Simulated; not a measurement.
Species: C2H7NO, SMILES `CNCO` (C–N–C–O torsion 171°, N–C–O–H torsion -49°) with one electron removed (charge 1, multiplicity 2), formula C2H7NO.

How many basis functions does frozen-core CCSD(T)/cc-pVTZ // B3LYP-D3(BJ)/def2-TZVP use, how many core orbitals are frozen, and how many electrons are correlated?

218 basis functions and 4 frozen orbitals, which leaves 25 correlated electrons. Core time is of the order of minutes.
